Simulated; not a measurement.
Calculated with an electronic-structure code (gas phase, PBE0-D4/def2-TZVP geometries, no zero-point term in ΔE). CCSD(T)/CBS adds triple-zeta CCSD(T) − MP2 to the extrapolated MP2 energy (def2 sets, frozen cores). Functionals use def2-TZVPP. HSE06 is defined as in plane-wave codes. One conformer a species, not always the lowest.

Reaction (redistribution): `FBO[SiH3]` + `C[O][Al]([F])[Cl]` → `FB(F)O[SiH3]` + `C[O][AlH][Cl]`

```csv
level,ΔE (kcal/mol)
r2SCAN-D4,7.5
HSE06-D4,6.5
ωB97M-V,7.2
CCSD/def2-SVP,3.8
```

Task: What does CCSD(T)/CBS give? (Best estimate.)

Result: Computed: +9.2 kcal/mol. The listed levels differ from it by -1.7, -2.7, -2.0, -5.4 kcal/mol.

Task: What do rigid-rotor, harmonic-oscillator terms from PBE0-D4/def2-TZVP frequencies (298.15 K, 1 bar) make of the CCSD(T)/CBS value? (Best estimate.)

Result: The calculation gave: ΔZPE = -0.9 kcal/mol, ΔH = +8.1 kcal/mol, ΔS = 1 J/(mol·K), ΔG = +8.0 kcal/mol. Modes under 50 cm⁻¹ make the entropy rough.

Largest T1 diagnostic among the species: 0.013.

At CCSD(T), def2-SVP lies −5.5 kcal/mol from the extrapolated value and def2-TZVPP −1.2 kcal/mol. From BLYP to BHLYP (50 % exact exchange), in def2-TZVPP and without D4, ΔE moves by −1.1 kcal/mol.

CCSD(T)/CBS has its own doubt, a few kJ/mol and more with outer-core shells, so smaller differences from it don't rank the levels.

Wall-clock times of runs on species here (8 atoms): PBE0-D4/def2-TZVPP single point (4 runs), 1.7 to 4.4 s each; r2SCAN-D4/def2-TZVPP single point (4 runs), 2.7 to 7 s each; wB97M-V/def2-TZVPP single point (4 runs), 6.5 to 16 s each; PBE0-D4/def2-TZVP vibrational analysis (4 runs), 67 s to 2.8 min each. They ran on 2 threads of AMD EPYC 7R13 (where recorded). Some hosts were shared, and the program was a development build.
